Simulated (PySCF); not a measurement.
Compound: [Cu(CNMe)2]+, C₄H₆CuN₂ (charge +1 and singlet state).
Cartesian coordinates in Å at the PBE0-D3(BJ)/def2-SVP level; atoms count from 1:
```
atom  x, y, z in Å
Cu1    0.0268   -0.0105    0.0009
C2     0.0273   -0.0128    1.8901
N3     0.0194   -0.0132    3.0475
C4     0.0044   -0.0121    4.4583
H5    -1.0364   -0.0314    4.8101
H6     0.5018    0.8961    4.8264
H7     0.5363   -0.8997    4.8284
C8     0.0143   -0.0049   -1.8866
N9     0.0013   -0.0006   -3.0439
C10   -0.0134    0.0077   -4.4548
H11   -0.6354   -0.8229   -4.8166
H12    1.0131   -0.1094   -4.8295
H13   -0.4290    0.9617   -4.8081
```

Method: TDDFT wB97X-D/def2-SVPD, vertical, gas phase, core orbitals frozen in the response (PySCF 2.14.0, density-fitted response routines).

Ground-to-excited transition dipoles (e·a0, same axes as the geometry; the sign carries no meaning), for the states with f of 0.002 or more among the lowest 10:

```csv
state,E (eV),μx,μy,μz
S1,5.361,-0.600,0.158,0.002
S2,5.361,0.158,0.600,0.001
S8,6.038,-0.245,-0.378,0.000
S9,6.038,0.378,-0.245,-0.001
S10,6.460,0.005,-0.004,1.978
```

Question: What oscillator strength does each state have?

Answer: f = (2/3) ΔE |μ|² with ΔE in hartree (27.2114 eV).

```csv
state,|μ|² (au),|μ| (D),f
S1,0.385,1.58,0.051
S2,0.385,1.58,0.051
S8,0.203,1.15,0.030
S9,0.203,1.15,0.030
S10,3.915,5.03,0.620
```

Question: What peak molar absorption coefficient would the strongest computed level give as a lone Gaussian band 0.4 eV wide at half height?

Answer: ε(max) = 2.175×10⁸ f / FWHM, with the width in cm⁻¹. S10: 2.175×10⁸ × 0.6196 / 3226 ≈ 42000 L mol⁻¹ cm⁻¹.

S1/S2 and S8/S9 coincide within about 0.01 eV; within a degenerate level the directions of the single components are arbitrary.

The vertical ionisation energy (ΔSCF) is 14.20 eV, 7.74 eV above S10.

The run took 3.6 min (with the writing of density and orbital grids) on Arm Neoverse V1, one thread (shared host), and the process peaked at 1.1 GiB of memory.
